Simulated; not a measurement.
Results of a calculation; reference values are marked as such.
All-electron atom: Tb3+ in [Kr] 4d10 4f9 5s2 5p5 (not the ground configuration). Level of theory: Dirac Kohn-Sham, AM05, spin-unpolarised, spherical densities, finite nucleus; open shells are shared between the two j in proportion to 2j + 1; Fermi nuclear charge, rms radius 5.06 fm (a radial shooting solver on a logarithmic mesh with Libxc functionals).

Unscreened Slater integrals over Kohn-Sham orbitals (cm^-1). Large and small components are both included. Empty in this configuration: 5d3/2.

| integral | value |
|---|---|
| F0(4f7/2,4f7/2) | 236350 |
| F2(4f7/2,4f7/2) | 109500 |
| F4(4f7/2,4f7/2) | 68136 |
| F6(4f7/2,4f7/2) | 48859 |
| F0(4f7/2,4f5/2) | 238080 |
| F2(4f7/2,4f5/2) | 110390 |
| F4(4f7/2,4f5/2) | 68706 |
| G2(4f7/2,4f5/2) | 110140 |
| G4(4f7/2,4f5/2) | 68561 |
| G6(4f7/2,4f5/2) | 49171 |
| F0(4f7/2,5p3/2) | 152130 |
| F2(4f7/2,5p3/2) | 53170 |
| G2(4f7/2,5p3/2) | 29047 |
| G4(4f7/2,5p3/2) | 22147 |
| F0(4f7/2,5p1/2) | 159510 |
| G4(4f7/2,5p1/2) | 25221 |
| F0(4f7/2,5d3/2) | 116620 |
| F2(4f7/2,5d3/2) | 31425 |
| G3(4f7/2,5d3/2) | 13210 |
| G5(4f7/2,5d3/2) | 9918.1 |
| F0(4f5/2,4f5/2) | 239840 |
| F2(4f5/2,4f5/2) | 111300 |
| F4(4f5/2,4f5/2) | 69298 |
| F0(4f5/2,5p3/2) | 152590 |
| F2(4f5/2,5p3/2) | 52778 |
| G2(4f5/2,5p3/2) | 28380 |
| G4(4f5/2,5p3/2) | 21716 |
| F0(4f5/2,5p1/2) | 160040 |
| G2(4f5/2,5p1/2) | 32774 |
| F0(4f5/2,5d3/2) | 116850 |
| F2(4f5/2,5d3/2) | 31036 |
| G1(4f5/2,5d3/2) | 16450 |
| G3(4f5/2,5d3/2) | 12843 |
| F0(5p3/2,5p3/2) | 127780 |
| F2(5p3/2,5p3/2) | 69080 |
| F0(5p3/2,5p1/2) | 131420 |
| G2(5p3/2,5p1/2) | 70260 |
| F0(5p3/2,5d3/2) | 105570 |
| F2(5p3/2,5d3/2) | 52222 |
| G1(5p3/2,5d3/2) | 62401 |
| G3(5p3/2,5d3/2) | 38580 |
| F0(5p1/2,5p1/2) | 135530 |
| F0(5p1/2,5d3/2) | 107360 |
| G1(5p1/2,5d3/2) | 58628 |
| F0(5d3/2,5d3/2) | 92635 |
| F2(5d3/2,5d3/2) | 48845 |

Cost: the calculation behind this took 0.15 s of wall time on one thread (processor not recorded).
